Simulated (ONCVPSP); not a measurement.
**Building the ONCV potential for At (Z = 85) (PBE, scalar-relativistic).**

The input file (ONCVPSP 4.0.1):

```
# ATOM AND REFERENCE CONFIGURATION
# atsym  z   nc   nv     iexc    psfile
  At 85.00   10    5        4      upf
#
#   n    l    f
    1    0    2.00
    2    0    2.00
    2    1    6.00
    3    0    2.00
    3    1    6.00
    3    2   10.00
    4    0    2.00
    4    1    6.00
    4    2   10.00
    4    3   14.00
    5    0    2.00
    5    1    6.00
    5    2   10.00
    6    0    1.00
    6    1    6.00
#
# PSEUDOPOTENTIAL AND OPTIMIZATION
# lmax
    2
#
#   l,   rc,      ep,       ncon, nbas, qcut
    0    1.35    0.00    4    7    9.80
    1    1.15    0.00    5   10   12.80
    2    1.35    0.00    5    9   14.00
#
# LOCAL POTENTIAL
# lloc, lpopt,  rc(5),   dvloc0
    4    5    1.10    0.00
#
# VANDERBILT-KLEINMAN-BYLANDER PROJECTORs
# l, nproj, debl
    0    3    2.20
    1    2    2.80
    2    1    1.00
#
# MODEL CORE CHARGE
# icmod, fcfact, rcfact
    0    0.00    0.00
#
# LOG DERIVATIVE ANALYSIS
# epsh1, epsh2, depsh
   -8.00    5.00    0.04
#
# OUTPUT GRID
# rlmax, drl
    6.00    0.01
#
# TEST CONFIGURATIONS
# ncnf
    4
# nvcnf
#   n    l    f
    5
    5    0    2.00
    5    1    6.00
    5    2   10.00
    6    0    2.00
    6    1    5.00
#
    5
    5    0    2.00
    5    1    6.00
    5    2   10.00
    6    0    2.00
    6    1    4.00
#
    5
    5    0    2.00
    5    1    6.00
    5    2   10.00
    6    0    2.00
    6    1    3.00
#
    5
    5    0    1.00
    5    1    6.00
    5    2   10.00
    6    0    2.00
    6    1    5.00
#
```

Command:

```bash
oncvpsp.x < At.dat > At.out
```

The program printed (shortened: citation, most of the input echo, consistency checks and plot data are left out):

```
ONCVPSP  (Optimized Norm-Conservinng Vanderbilt PSeudopotential)
scalar-relativistic version 4.0.1

#   n    l    f        energy (Ha)
    1    0    2.00    -3.5259716E+03
    2    0    2.00    -6.3926231E+02
    2    1    6.00    -5.4349167E+02
    3    0    2.00    -1.5602013E+02
    3    1    6.00    -1.2886021E+02
    3    2   10.00    -1.0248232E+02
    4    0    2.00    -3.6796291E+01
    4    1    6.00    -2.7905087E+01
    4    2   10.00    -1.8022015E+01
    4    3   14.00    -7.2104696E+00
    5    0    2.00    -6.9167413E+00
    5    1    6.00    -4.3545673E+00
    5    2   10.00    -1.5128472E+00
    6    0    1.00    -7.4653668E-01
    6    1    6.00    -2.6788916E-01

Reference configufation results
  iterations    23
  all-electron total energy (Ha)   -2.28674527D+04

Begin loop to  construct optimized pseudo wave functions
and semi-local pseudopoentials for all angular momenta

   Wellstate for l =  0  n =  7
     eigenvalue =   1.4535
     asymptotic potential =   1.9535
     half-point radius =  2.6234

Calculating optimized projector #   1

 for l=   0

    Fraction of norm inside rc  0.975624
    Optimizing pswf for qcut=   9.80 a_B^-1,  ecut=  48.05 Ha
    Residual kinetic energy error=  2.16D-06 Ha

    Energy error per electron        Cutoff
         Ha          eV             Ha
         0.01000     0.27211       28.27
         0.00100     0.02721       35.23
         0.00010     0.00272       40.58
         0.00001     0.00027       44.76

Calculating optimized projector #   2

 for l=   0

    Fraction of norm inside rc  0.152346
    Optimizing pswf for qcut=   9.80 a_B^-1,  ecut=  48.05 Ha
    Residual kinetic energy error=  1.26D-05 Ha

    Energy error per electron        Cutoff
         Ha          eV             Ha
         0.01000     0.27211       28.60
         0.00100     0.02721       36.83
         0.00010     0.00272       42.92
         0.00001     0.00027       49.46

Calculating optimized projector #   3

 for l=   0

    Fraction of norm inside rc  0.099323
    Optimizing pswf for qcut=   9.80 a_B^-1,  ecut=  48.05 Ha
    Residual kinetic energy error=  1.87D-05 Ha

    Energy error per electron        Cutoff
         Ha          eV             Ha
         0.01000     0.27211       29.07
         0.00100     0.02721       37.64
         0.00010     0.00272       44.00
         0.00001     0.00027       51.09

Calculating optimized projector #   1

 for l=   1

    Fraction of norm inside rc  0.821006
    Optimizing pswf for qcut=  12.79 a_B^-1,  ecut=  81.84 Ha
    Residual kinetic energy error=  5.98D-06 Ha

    Energy error per electron        Cutoff
         Ha          eV             Ha
         0.01000     0.27211       51.40
         0.00100     0.02721       62.75
         0.00010     0.00272       71.90
         0.00001     0.00027       80.29

Calculating optimized projector #   2

 for l=   1

    Fraction of norm inside rc  0.044877
    Optimizing pswf for qcut=  12.79 a_B^-1,  ecut=  81.84 Ha
    Residual kinetic energy error=  1.09D-06 Ha

    Energy error per electron        Cutoff
         Ha          eV             Ha
         0.01000     0.27211       40.33
         0.00100     0.02721       55.40
         0.00010     0.00272       66.42
         0.00001     0.00027       74.62

Calculating optimized projector #   1

 for l=   2

    Fraction of norm inside rc  0.753590
    Optimizing pswf for qcut=  14.01 a_B^-1,  ecut=  98.12 Ha
    Residual kinetic energy error=  7.30D-08 Ha

    Energy error per electron        Cutoff
         Ha          eV             Ha
         0.01000     0.27211       39.65
         0.00100     0.02721       59.86
         0.00010     0.00272       72.60
         0.00001     0.00027       82.15

Construct Vanderbilt / Kleinmman-Bylander projectors

B matrix Hermiticity error, ll=   0
   1   2    2.0483E-03
   1   3   -2.1497E-03
   2   3    2.7139E-04

  Orthonormal projector coefficients  2.8748E+01  6.7438E+00  1.2567E+00

B matrix Hermiticity error, ll=   1
   1   2    9.2192E-04

  Orthonormal projector coefficients  1.7891E+01  8.9656E-01

Pseudoatom total energy -262.204484

Diagnostic tests using Vanderbilt-Kleinman-Bylander pseudopotentials
  1 or more projectors used as specified by nproj input data

   l    rcore       rmatch      e in        delta e   norm test  slope test

   0   1.3545133   1.3956393  -6.9167413   0.0000197   1.0004406   1.0004055
   0   1.3545133   1.3956393  -0.7465367   0.0000166   1.0000962   1.0000706
   0   1.3545133   1.3956393   1.4534633   0.0001034   1.0004719   1.0004719

   1   1.1524917   1.1874838  -4.3545673  -0.0000068   1.0003215   1.0003630
   1   1.1524917   1.1874838  -0.2678892   0.0000333   1.0002075   1.0001553

   2   1.3545133   1.3956393  -1.5128472  -0.0000185   0.9999939   1.0000225

 Testing for bound ghosts
   n   l    E NL Schr. Eq   E Basis Diag.   E Cutoff

   1   0       -6.916722       -6.916721    144.74
   2   0       -0.746520       -0.729169    144.74

   2   1       -4.354574       -4.354562    377.18
   3   1       -0.267856       -0.060001    377.18

   3   2       -1.512866       -1.512680    188.12

 Testing for highly-localized positive-energy ghosts
       l    <radius>/rc     E Basis Diag.   E Cutoff

       0        0.266385       21.650023    144.74  WARNING - GHOST(+)

Test configuration 0

   n   l     f        eae           eps        diff
   1   0  2.0000-3525.97158558
   2   0  2.0000 -639.26231141
   2   1  6.0000 -543.49166903
   3   0  2.0000 -156.02013192
   3   1  6.0000 -128.86021493
   3   2 10.0000 -102.48232457
   4   0  2.0000  -36.79629120
   4   1  6.0000  -27.90508687
   4   2 10.0000  -18.02201541
   4   3 14.0000   -7.21046962
   5   0  2.0000   -6.91674128   -6.91672159    1.97D-05
   5   1  6.0000   -4.35456733   -4.35457412   -6.79D-06
   5   2 10.0000   -1.51284723   -1.51286575   -1.85D-05
   6   0  1.0000   -0.74653668   -0.74652012    1.66D-05
   6   1  6.0000   -0.26788916   -0.26785584    3.33D-05

    Total energies and differences
      AE_ref= -2.28674527D+04  AE_tst= -2.28674527D+04  dif=  0.00D+00
      PS_ref= -2.62204484D+02  PS_tst= -2.62204484D+02  dif=  1.14D-13
      PSP excitation error= -1.14D-13

Test configuration 1

   n   l     f        eae           eps        diff
   1   0  2.0000-3525.90782463
   2   0  2.0000 -639.19967715
   2   1  6.0000 -543.42919393
   3   0  2.0000 -155.95694327
   3   1  6.0000 -128.79705106
   3   2 10.0000 -102.41922973
   4   0  2.0000  -36.73302083
   4   1  6.0000  -27.84190442
   4   2 10.0000  -17.95893962
   4   3 14.0000   -7.14742611
   5   0  2.0000   -6.85467115   -6.85412007    5.51D-04
   5   1  6.0000   -4.29337083   -4.29298912    3.82D-04
   5   2 10.0000   -1.45614503   -1.45624068   -9.56D-05
   6   0  2.0000   -0.71198927   -0.71199167   -2.40D-06
   6   1  5.0000   -0.24501323   -0.24496594    4.73D-05

    Total energies and differences
      AE_ref= -2.28674527D+04  AE_tst= -2.28679255D+04  dif= -4.73D-01
      PS_ref= -2.62204484D+02  PS_tst= -2.62677395D+02  dif= -4.73D-01
      PSP excitation error=  1.22D-04

Test configuration 2

   n   l     f        eae           eps        diff
   1   0  2.0000-3526.24160314
   2   0  2.0000 -639.53243997
   2   1  6.0000 -543.76203801
   3   0  2.0000 -156.28927507
   3   1  6.0000 -129.12938795
   3   2 10.0000 -102.75155250
   4   0  2.0000  -37.06503413
   4   1  6.0000  -28.17387823
   4   2 10.0000  -18.29086013
   4   3 14.0000   -7.47928681
   5   0  2.0000   -7.18556104   -7.18512368    4.37D-04
   5   1  6.0000   -4.62401793   -4.62357077    4.47D-04
   5   2 10.0000   -1.78542572   -1.78546972   -4.40D-05
   6   0  2.0000   -1.02410214   -1.02409908    3.06D-06
   6   1  4.0000   -0.53167626   -0.53159688    7.94D-05

    Total energies and differences
      AE_ref= -2.28674527D+04  AE_tst= -2.28675402D+04  dif= -8.75D-02
      PS_ref= -2.62204484D+02  PS_tst= -2.62291965D+02  dif= -8.75D-02
      PSP excitation error= -3.97D-06

Test configuration 3

   n   l     f        eae           eps        diff
   1   0  2.0000-3526.62044434
   2   0  2.0000 -639.90940114
   2   1  6.0000 -544.13914219
   3   0  2.0000 -156.66541261
   3   1  6.0000 -129.50553268
   3   2 10.0000 -103.12767897
   4   0  2.0000  -37.44053112
   4   1  6.0000  -28.54929243
   4   2 10.0000  -18.66616850
   4   3 14.0000   -7.85447894
   5   0  2.0000   -7.55881277   -7.55862940    1.83D-04
   5   1  6.0000   -4.99670700   -4.99617598    5.31D-04
   5   2 10.0000   -2.15545768   -2.15542416    3.35D-05
   6   0  2.0000   -1.36852971   -1.36853781   -8.10D-06
   6   1  3.0000   -0.84792183   -0.84780516    1.17D-04

    Total energies and differences
      AE_ref= -2.28674527D+04  AE_tst= -2.28668529D+04  dif=  6.00D-01
      PS_ref= -2.62204484D+02  PS_tst= -2.61604401D+02  dif=  6.00D-01
      PSP excitation error= -2.54D-04

Test configuration 4

   n   l     f        eae           eps        diff
   1   0  2.0000-3526.71602138
   2   0  2.0000 -639.97597182
   2   1  6.0000 -544.20623853
   3   0  2.0000 -156.72150169
   3   1  6.0000 -129.56147444
   3   2 10.0000 -103.18369086
   4   0  2.0000  -37.48685876
   4   1  6.0000  -28.59350895
   4   2 10.0000  -18.70744156
   4   3 14.0000   -7.89125031
   5   0  1.0000   -7.51157406   -7.52875042   -1.72D-02
   5   1  6.0000   -4.91650585   -4.92136241   -4.86D-03
   5   2 10.0000   -2.01644892   -2.01616427    2.85D-04
   6   0  2.0000   -1.11179025   -1.11237892   -5.89D-04
   6   1  5.0000   -0.58169041   -0.58184110   -1.51D-04

    Total energies and differences
      AE_ref= -2.28674527D+04  AE_tst= -2.28607540D+04  dif=  6.70D+00
      PS_ref= -2.62204484D+02  PS_tst= -2.55491437D+02  dif=  6.71D+00
      PSP excitation error= -1.44D-02
```

The run took about 7.2 s on one core of a shared server CPU.
